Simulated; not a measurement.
Results of a calculation; reference values are marked as such.
Ionisation of neutral rutherfordium, [Rn] 5f14 6d2 7s2, to Rf+, [Rn] 5f14 6d1 7s2, under several functionals. Scalar-relativistic Kohn-Sham, spin-polarised, spherical densities, finite nucleus; open shells are filled with parallel spins first (spin-orbit coupling, left out, can overturn this in heavy ions); a radial shooting solver on a logarithmic mesh with Libxc functionals.

| functional | E(Rf) (hartree) | Exc (hartree) | IE (eV) | -e(HOMO) (eV) | <r> HOMO (bohr) | IE error (eV) |
|---|---|---|---|---|---|---|
| exchange-only LDA | -38431.3559 | -563.1829 | 5.179 | 1.854 | 2.868 | -0.841 |
| exchange-only B88 | -38456.5879 | -588.1820 | 5.222 | 1.912 | 2.882 | -0.798 |
| XLYP | -38464.0509 | -595.6751 | 5.776 | 2.318 | 2.813 | -0.244 |
| exchange-only r2SCAN | -38458.8559 | -585.6928 | 5.116 | 1.832 | 2.833 | -0.904 |
| Wu-Cohen GGA | -38458.6801 | -590.3830 | 5.990 | 2.532 | 2.781 | -0.030 |
| TASK exchange with Perdew-Wang LDA correlation | -38463.5520 | -588.0876 | 5.845 | 2.447 | 2.655 | -0.175 |

NIST Atomic Spectra Database: 6.02 eV (theoretical). Closest: Wu-Cohen GGA. The Delta-SCF values span 0.87 eV, the total energies 32.70 hartree. The highest occupied level is 6d. Open shells are spherical and high-spin; term and fine-structure splittings are not resolved. Spin-orbit splitting is averaged out at the scalar-relativistic level.

Time and hardware: 12 timed runs behind this took 0.4 to 0.65 s of wall time each (median 0.49 s), on one thread (processor not recorded).
